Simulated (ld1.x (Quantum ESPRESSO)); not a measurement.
**Building the PAW potential for Dy (Z = 66) (PBE, scalar-relativistic).**

ld1.x (Quantum ESPRESSO) 7.5 was run on this input:

```
&input
   title='Dy', zed=66., rel=1, dft='PBE', iswitch=3,
   config='[Xe] 4f10 5d0 6s2 6p0',
   nld=4, rlderiv=2.95, eminld=-6.0, emaxld=5.0, deld=0.02
 /
 &inputp
   pseudotype=3, lpaw=.true., tm=.true., lloc=-2, rcloc=1.20,
   nlcc=.true., new_core_ps=.true., rcore=1.30,
   which_augfun='BG', rmatch_augfun=1.15,
   file_pseudopw='Dy.UPF', file_wfcaegen='ae.wfc', file_wfcncgen='nc.wfc', file_beta='beta', file_chi='chi', file_wfcusgen='us.wfc'
 /
8
5S  1  0   2.00   0.00  1.75  2.10  0.0
6S  2  0   2.00   0.00  1.75  2.10  0.0
5P  2  1   6.00   0.00  2.25  2.70  0.0
6P  3  1   0.00   0.00  2.25  2.70  0.0
5D  3  2   0.00   0.00  2.20  2.70  0.0
5D  3  2   0.00   0.35  2.20  2.70  0.0
4F  4  3  10.00   0.00  1.15  1.35  0.0
4F  4  3   0.00   0.30  1.15  1.35  0.0
 &test
   configts(1)='4f10 5s2 5p6 5d0 6s2 6p0'
 /
```

Command:

```bash
ld1.x < Dy.in > Dy.out
```

Output (shortened: banner, matrices, multipoles, cross overlaps and the repeated all-electron block are left out):

```
Program LD1 v.7.5
     --------------------------- All-electron run ----------------------------

     Dy
     scalar relativistic calculation

     atomic number is 66.00
     dft =PBE   lsd =0 sic =0 latt =0  beta=0.20 tr2=1.0E-14
     Exchange-correlation= PBE
                           (   1   4   3   4   0   0   0)
     mesh =1265 r(mesh) = 100.51885 a.u. xmin = -7.00 dx = 0.01250
     1 Ry =  13.60569312 eV, c = 137.03599908

     n l     nl                  e(Ry)          e(Ha)          e(eV)
     1 0     1S 1( 2.00)     -3944.1473     -1972.0737    -53662.8578
     2 0     2S 1( 2.00)      -656.7874      -328.3937     -8936.0482
     2 1     2P 1( 6.00)      -582.7096      -291.3548     -7928.1676
     3 0     3S 1( 2.00)      -146.1942       -73.0971     -1989.0740
     3 1     3P 1( 6.00)      -123.4577       -61.7288     -1679.7271
     4 0     4S 1( 2.00)       -28.9153       -14.4576      -393.4120
     4 1     4P 1( 6.00)       -21.4321       -10.7160      -291.5981
     3 2     3D 1(10.00)       -94.2416       -47.1208     -1282.2229
     5 0     5S 1( 2.00)        -3.5954        -1.7977       -48.9178
     5 1     5P 1( 6.00)        -1.8631        -0.9315       -25.3485
     4 2     4D 1(10.00)       -11.2462        -5.6231      -153.0128
     4 3     4F 1(10.00)        -0.2284        -0.1142        -3.1081
     5 2     5D 1( 0.00)        -0.0860        -0.0430        -1.1706
     6 0     6S 1( 2.00)        -0.2753        -0.1377        -3.7460
     6 1     6P 1( 0.00)        -0.0852        -0.0426        -1.1592

     final scf error:  4.5E-15 reached in  29 iterations

     Etot =  -24314.518395 Ry,  -12157.259197 Ha, -330815.875713 eV

     Ekin =   26234.785417 Ry,   13117.392708 Ha,  356942.439526 eV
     Encl =  -59505.737388 Ry,  -29752.868694 Ha, -809616.801953 eV
     Eh   =    9482.429443 Ry,    4741.214722 Ha,  129015.025066 eV
     Exc  =    -525.995867 Ry,    -262.997934 Ha,   -7156.538353 eV

     normalization and overlap integrals

     s(1S/1S) =  1.000000  <r> =   0.0211  <r2> =    0.0006  r(max) =   0.0134
     s(2S/2S) =  1.000000  <r> =   0.0898  <r2> =    0.0095  r(max) =   0.0760
     s(2P/2P) =  1.000000  <r> =   0.0795  <r2> =    0.0077  r(max) =   0.0614
     s(3S/3S) =  1.000000  <r> =   0.2345  <r2> =    0.0628  r(max) =   0.2145
     s(3P/3P) =  1.000000  <r> =   0.2334  <r2> =    0.0631  r(max) =   0.2118
     s(4S/4S) =  1.000000  <r> =   0.5299  <r2> =    0.3169  r(max) =   0.4955
     s(4P/4P) =  1.000000  <r> =   0.5616  <r2> =    0.3588  r(max) =   0.5145
     s(3D/3D) =  1.000000  <r> =   0.2121  <r2> =    0.0528  r(max) =   0.1734
     s(5S/5S) =  1.000000  <r> =   1.3013  <r2> =    1.9082  r(max) =   1.1593
     s(5P/5P) =  1.000000  <r> =   1.5468  <r2> =    2.7304  r(max) =   1.3302
     s(4D/4D) =  1.000000  <r> =   0.6098  <r2> =    0.4317  r(max) =   0.5341
     s(4F/4F) =  1.000000  <r> =   0.8818  <r2> =    1.0934  r(max) =   0.5408
     s(5D/5D) =  1.000000  <r> =   3.5232  <r2> =   16.1394  r(max) =   2.1124
     s(6S/6S) =  1.000000  <r> =   4.1141  <r2> =   19.3101  r(max) =   3.4828
     s(6P/6P) =  1.000000  <r> =   5.9474  <r2> =   40.9488  r(max) =   4.8203

     ------------------------ End of All-electron run ------------------------

     --------------------- Generating PAW atomic setup --------------------

      Generating local potential from pseudized AE potential:
      Matching radius rcloc =   1.2000
      Enforcing V''(0)=0 (lloc=-2)

      Local pseudo, rcloc= 1.204 Estimated cut-off energy=    21.78 Ry

      Computing core charge for nlcc:

       r > 1.31 : true rho core
      Core charge pseudized with two Bessel functions
      Integrated core pseudo-charge :   5.36
      Wfc-us  5S rcutus= 2.086  Estimated cut-off energy=    12.64 Ry
      Wfc-us  6S rcutus= 2.086  Estimated cut-off energy=    25.38 Ry
      Wfc-us  5P rcutus= 2.679  Estimated cut-off energy=    12.04 Ry
      Wfc-us  6P rcutus= 2.679  Estimated cut-off energy=    22.52 Ry
      Wfc-us  5D rcutus= 2.679  Estimated cut-off energy=    15.66 Ry
      Wfc-us  5D rcutus= 2.679  Estimated cut-off energy=    17.21 Ry
      Wfc-us  4F rcutus= 1.364  Estimated cut-off energy=    85.38 Ry
      Wfc-us  4F rcutus= 1.364  Estimated cut-off energy=    94.09 Ry

     Required augmentation: BG   radius:    1.150000
     Message from routine us2paw:
     WARNING: using Bloechl style augmentation functions is not a good idea, as analytical overlap are not implemented in pwscf: use BESSEL or GAUSS instead.
     Message from routine us2paw:
     WARNING: using Bloechl style augmentation functions is not a good idea, as analytical overlap are not implemented in pwscf: use BESSEL or GAUSS instead.
     Message from routine us2paw:
     WARNING: using Bloechl style augmentation functions is not a good idea, as analytical overlap are not implemented in pwscf: use BESSEL or GAUSS instead.
     Message from routine us2paw:
     WARNING: using Bloechl style augmentation functions is not a good idea, as analytical overlap are not implemented in pwscf: use BESSEL or GAUSS instead.
     [... 1 repeated lines left out ...]
     WARNING: using Bloechl style augmentation functions is not a good idea, as analytical overlap are not implemented in pwscf: use BESSEL or GAUSS instead.
     [... 1 repeated lines left out ...]
     WARNING: using Bloechl style augmentation functions is not a good idea, as analytical overlap are not implemented in pwscf: use BESSEL or GAUSS instead.
     [... 1 repeated lines left out ...]
     WARNING: using Bloechl style augmentation functions is not a good idea, as analytical overlap are not implemented in pwscf: use BESSEL or GAUSS instead.
     [... 1 repeated lines left out ...]
     WARNING: using Bloechl style augmentation functions is not a good idea, as analytical overlap are not implemented in pwscf: use BESSEL or GAUSS instead.
     [... 1 repeated lines left out ...]
     WARNING: using Bloechl style augmentation functions is not a good idea, as analytical overlap are not implemented in pwscf: use BESSEL or GAUSS instead.
     [... 1 repeated lines left out ...]
     WARNING: using Bloechl style augmentation functions is not a good idea, as analytical overlap are not implemented in pwscf: use BESSEL or GAUSS instead.
     [... 1 repeated lines left out ...]
     WARNING: using Bloechl style augmentation functions is not a good idea, as analytical overlap are not implemented in pwscf: use BESSEL or GAUSS instead.
     [... 1 repeated lines left out ...]
     WARNING: using Bloechl style augmentation functions is not a good idea, as analytical overlap are not implemented in pwscf: use BESSEL or GAUSS instead.
     [... 1 repeated lines left out ...]
     WARNING: using Bloechl style augmentation functions is not a good idea, as analytical overlap are not implemented in pwscf: use BESSEL or GAUSS instead.
     [... 1 repeated lines left out ...]
     WARNING: using Bloechl style augmentation functions is not a good idea, as analytical overlap are not implemented in pwscf: use BESSEL or GAUSS instead.
     [... 1 repeated lines left out ...]
     WARNING: using Bloechl style augmentation functions is not a good idea, as analytical overlap are not implemented in pwscf: use BESSEL or GAUSS instead.
     [... 1 repeated lines left out ...]
     WARNING: using Bloechl style augmentation functions is not a good idea, as analytical overlap are not implemented in pwscf: use BESSEL or GAUSS instead.
     [... 1 repeated lines left out ...]
     WARNING: using Bloechl style augmentation functions is not a good idea, as analytical overlap are not implemented in pwscf: use BESSEL or GAUSS instead.
     [... 1 repeated lines left out ...]
     WARNING: using Bloechl style augmentation functions is not a good idea, as analytical overlap are not implemented in pwscf: use BESSEL or GAUSS instead.
     [... 1 repeated lines left out ...]
     WARNING: using Bloechl style augmentation functions is not a good idea, as analytical overlap are not implemented in pwscf: use BESSEL or GAUSS instead.
     [... 1 repeated lines left out ...]
     WARNING: using Bloechl style augmentation functions is not a good idea, as analytical overlap are not implemented in pwscf: use BESSEL or GAUSS instead.
     [... 1 repeated lines left out ...]
     WARNING: using Bloechl style augmentation functions is not a good idea, as analytical overlap are not implemented in pwscf: use BESSEL or GAUSS instead.
     [... 1 repeated lines left out ...]
     WARNING: using Bloechl style augmentation functions is not a good idea, as analytical overlap are not implemented in pwscf: use BESSEL or GAUSS instead.
     [... 1 repeated lines left out ...]
     WARNING: using Bloechl style augmentation functions is not a good idea, as analytical overlap are not implemented in pwscf: use BESSEL or GAUSS instead.
     [... 1 repeated lines left out ...]
     WARNING: using Bloechl style augmentation functions is not a good idea, as analytical overlap are not implemented in pwscf: use BESSEL or GAUSS instead.
     [... 1 repeated lines left out ...]
     WARNING: using Bloechl style augmentation functions is not a good idea, as analytical overlap are not implemented in pwscf: use BESSEL or GAUSS instead.
     [... 1 repeated lines left out ...]
     WARNING: using Bloechl style augmentation functions is not a good idea, as analytical overlap are not implemented in pwscf: use BESSEL or GAUSS instead.
     [... 1 repeated lines left out ...]
     WARNING: using Bloechl style augmentation functions is not a good idea, as analytical overlap are not implemented in pwscf: use BESSEL or GAUSS instead.
     [... 1 repeated lines left out ...]
     WARNING: using Bloechl style augmentation functions is not a good idea, as analytical overlap are not implemented in pwscf: use BESSEL or GAUSS instead.
     [... 1 repeated lines left out ...]
     WARNING: using Bloechl style augmentation functions is not a good idea, as analytical overlap are not implemented in pwscf: use BESSEL or GAUSS instead.
     [... 1 repeated lines left out ...]
     WARNING: using Bloechl style augmentation functions is not a good idea, as analytical overlap are not implemented in pwscf: use BESSEL or GAUSS instead.
     Gaussians generated with zeta:    25.546432

     Estimated PAW energy = -777.124641 Ryd

     ------------------- End of pseudopotential generation -------------------

     Computing logarithmic derivative in   2.94207
     Computing logarithmic derivative in   2.94207
     Computing the partial wave expansion
     R is outside the sphere for l=    0 j= 0.00
     R is outside the sphere for l=    0 j= 0.00
     R is outside the sphere for l=    1 j= 0.00
     R is outside the sphere for l=    1 j= 0.00
     R is outside the sphere for l=    2 j= 0.00
     R is outside the sphere for l=    2 j= 0.00
     R is outside the sphere for l=    3 j= 0.00
     R is outside the sphere for l=    3 j= 0.00

     ---------------------- Testing the pseudopotential ----------------------

     Dy
     scalar relativistic calculation

     atomic number is 66.00   valence charge is 20.00
     dft = SLA  PW   PBX  PBC   lsd =0 sic =0 latt =0  beta=0.20 tr2=1.0E-14
     mesh =1265 r(mesh) = 100.51885 xmin = -7.00 dx = 0.01250

     n l     nl             e AE (Ry)        e PS (Ry)    De AE-PS (Ry)
     4 3     4F   1(10.00)       -0.22844       -0.22857        0.00013
     1 0     5S   1( 2.00)       -3.59539       -3.59554        0.00015
     2 1     5P   1( 6.00)       -1.86308       -1.86320        0.00012
     3 2     5D   1( 0.00)       -0.08603       -0.08610        0.00006
     2 0     6S   1( 2.00)       -0.27532       -0.27537        0.00005
     3 1     6P   1( 0.00)       -0.08520       -0.08524        0.00003

     eps = 7.2E-15  iter = 19

     Etot =  -24314.518395 Ry,  -12157.259197 Ha, -330815.875713 eV
     Etotps =  -777.124650 Ry,    -388.562325 Ha,  -10573.319506 eV

     Ekin =     561.980418 Ry,     280.990209 Ha,    7646.133107 eV
     Encl =   -1096.587926 Ry,    -548.293963 Ha,  -14919.838805 eV
     Ehrt =     283.478578 Ry,     141.739289 Ha,    3856.922532 eV
     Ecxc =    -525.995719 Ry,    -262.997860 Ha,   -7156.536341 eV
     (Ecc =      -9.355966 Ry,      -4.677983 Ha,    -127.294401 eV)

     ---------------------- End of pseudopotential test ----------------------
```

The ghost test of this file was not conclusive. Its overlap operator is not positive definite in a basis up to 400 Ry (lowest eigenvalue p -0.36), so the file is unfit for use: the generalised eigenproblem breaks down once the basis is large enough, and its test numbers describe a broken file.

Generation and configuration tests took about 3.1 s on one core of a shared server CPU.
